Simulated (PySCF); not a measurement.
closo-1,10-CAsB8

Geometry:
```json
{"atom": "B1", "x (Å)": "0.199", "y (Å)": "0.431", "z (Å)": "-1.362"}
{"atom": "B2", "x (Å)": "-0.236", "y (Å)": "0.720", "z (Å)": "1.227"}
{"atom": "B3", "x (Å)": "1.284", "y (Å)": "0.641", "z (Å)": "0.145"}
{"atom": "B4", "x (Å)": "1.114", "y (Å)": "-0.914", "z (Å)": "-0.674"}
{"atom": "B5", "x (Å)": "-0.749", "y (Å)": "-1.007", "z (Å)": "-0.977"}
{"atom": "B6", "x (Å)": "0.801", "y (Å)": "-0.708", "z (Å)": "1.177"}
{"atom": "C7", "x (Å)": "-0.047", "y (Å)": "1.504", "z (Å)": "-0.175"}
{"atom": "B8", "x (Å)": "-1.059", "y (Å)": "-0.801", "z (Å)": "0.875"}
{"atom": "As9", "x (Å)": "0.075", "y (Å)": "-2.414", "z (Å)": "0.281"}
{"atom": "B10", "x (Å)": "-1.320", "y (Å)": "0.510", "z (Å)": "-0.279"}
{"atom": "H11", "x (Å)": "0.356", "y (Å)": "0.846", "z (Å)": "-2.452"}
{"atom": "H12", "x (Å)": "-0.425", "y (Å)": "1.363", "z (Å)": "2.195"}
{"atom": "H13", "x (Å)": "2.302", "y (Å)": "1.222", "z (Å)": "0.251"}
{"atom": "H14", "x (Å)": "2.037", "y (Å)": "-1.341", "z (Å)": "-1.280"}
{"atom": "H15", "x (Å)": "-1.387", "y (Å)": "-1.514", "z (Å)": "-1.836"}
{"atom": "H16", "x (Å)": "1.463", "y (Å)": "-0.964", "z (Å)": "2.125"}
{"atom": "H17", "x (Å)": "-0.080", "y (Å)": "2.575", "z (Å)": "-0.300"}
{"atom": "H18", "x (Å)": "-1.959", "y (Å)": "-1.135", "z (Å)": "1.569"}
{"atom": "H19", "x (Å)": "-2.371", "y (Å)": "0.987", "z (Å)": "-0.508"}
```

Level of theory: GIAO PBE/def2-SVP magnetisability, rotational g tensor and spin-rotation constants, non-relativistic, gas phase in PySCF. Geometry: GFN2-xTB.

The calculation is non-relativistic, which matters for the atoms heavier than Zn.

Question: Give the nuclear spin-rotation constants along the inertial axes (H = +C I·J) beside the isotropic shieldings.

Answer: Rotational constants 2.4983, 1.0707, 1.0706 GHz. A star marks the isotopologue with that one atom substituted, in its own axes.
```tsv
atom	isotope	Caa (kHz)	Cbb (kHz)	Ccc (kHz)	mean (kHz)	σ (ppm)
B1	11B	0.507	0.145	0.145	0.266	121.0
B2	11B	0.507	0.145	0.145	0.266	121.0
B3	11B	0.507	0.145	0.145	0.266	120.9
B4	11B	0.538	0.123	0.123	0.262	125.9
B5	11B	0.538	0.123	0.123	0.262	125.9
B6	11B	0.537	0.123	0.123	0.261	126.0
B8	11B	0.538	0.123	0.123	0.261	126.0
As9	75As	4.598	1.758	1.757	2.704	1241.2
B10	11B	0.507	0.145	0.145	0.266	120.9
H11	1H	-0.166	-0.054	-0.054	-0.091	29.1
H12	1H	-0.166	-0.054	-0.054	-0.091	29.1
H13	1H	-0.166	-0.054	-0.054	-0.091	29.1
H14	1H	-0.193	-0.055	-0.055	-0.101	29.7
H15	1H	-0.194	-0.055	-0.055	-0.101	29.7
H16	1H	-0.193	-0.055	-0.055	-0.101	29.7
H17	1H	0.202	-0.097	-0.097	0.002	24.2
H18	1H	-0.194	-0.055	-0.055	-0.101	29.7
H19	1H	-0.166	-0.054	-0.054	-0.091	29.1
C7	13C*	0.832	0.275	0.275	0.461	74.5
```
Where two moments of inertia are equal or nearly so, the constants along those axes are given as their average.
For the geometry as given, no vibrational averaging.

The PySCF run behind this (19 atoms in its input) took 80 s of wall time on one thread of Intel Xeon Platinum 8375C, with a peak memory of 0.75 GiB. The host was shared with other jobs.
